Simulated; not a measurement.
Basis sets compared for Ag(CO)(SH) (CHAgOS). Charge 0, multiplicity 1. Geometry B3LYP-D4/def2-TZVP. The program on 4 threads of Arm Neoverse V2 on a shared host; times are rough, and most runs start from earlier orbitals.

```csv
atom,x (Å),y (Å),z (Å)
Ag1,-0.186,-0.170,0.064
C2,-0.145,0.015,-1.962
O3,-0.111,0.128,-3.081
S4,-0.277,-0.421,2.365
H5,0.719,0.448,2.614
```

In the def2 sets Ag takes a core potential; there is no spin–orbit coupling.

Binding counts from free atoms (Ag doublet, C triplet, O triplet, S triplet, H doublet) in the same basis, without a counterpoise term.

| level | functions | energy (Eh) | HOMO (eV) | LUMO (eV) | binding per atom (eV) | wall time |
| --- | --- | --- | --- | --- | --- | --- |
| PBE-D4/def2-SVP | 82 | -658.6255 | -5.19 | -3.30 | 3.89 | 0.55 s |
| PBE0-D4/def2-SVP | 82 | -658.6298 | -6.10 | -2.45 | 3.68 | 0.8 s |

Q: Estimate the rows for PBE-D4/def2-TZVP, PBE0-D4/def2-TZVP (with forces).

A: 
| level | functions | energy (Eh) | HOMO (eV) | LUMO (eV) | binding per atom (eV) | wall time |
| --- | --- | --- | --- | --- | --- | --- |
| PBE-D4/def2-TZVP | 145 | -658.9375 | -5.34 | -3.38 | 3.87 | 0.75 s |
| PBE0-D4/def2-TZVP (with forces) | 145 | -658.9390 | -6.25 | -2.49 | 3.67 | 2.3 s |
